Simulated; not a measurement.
Excited configurations of Bk II: one electron is placed in a higher orbital outside [Rn] 5f9. The ground configuration is [Rn] 5f9 7s1. Method: scalar-relativistic Kohn-Sham, PBE, spin-unpolarised, spherical densities, point nucleus; computed with a radial shooting solver on a logarithmic mesh with Libxc functionals. Excitation = E - E(ground); binding = E(ion) - E, where the ion is the core of charge +2; n* = 2/sqrt(2 binding) in atomic units, and the quantum defect is n - n*.

outer orbital	excitation (eV)	binding (eV)	n*	quantum defect	eigenvalue (eV)	<r> (bohr)
6d	2.768	9.410	2.405	3.595	-5.943	3.160
6f	8.679	3.500	3.943	2.057	-2.486	8.741
7p	4.201	7.978	2.612	4.388	-5.973	4.940
7d	7.608	4.571	3.451	3.549	-3.440	7.848
7f	9.819	2.359	4.803	2.197	-1.787	14.91

The Delta-SCF ionisation energy is 12.179 eV (NIST Atomic Spectra Database: 11.9 eV, semi-empirical). Self-interaction in the functional shifts the binding energies and quantum defects, so they are the method's values and not measured ones. Spin polarisation and multiplet splitting are left out, so open shells lie too high by an amount that depends on their filling. Spin-orbit splitting is averaged out at the scalar-relativistic level.

Beside tabulated values, note that spin-unpolarised runs miss the spin-polarisation part of the exchange energy of open shells, and scalar-relativistic runs lack spin-orbit coupling.

Run times: 7 timed runs behind this needed 0.16 to 0.26 s of wall time each (median 0.23 s), on one thread (processor not recorded).
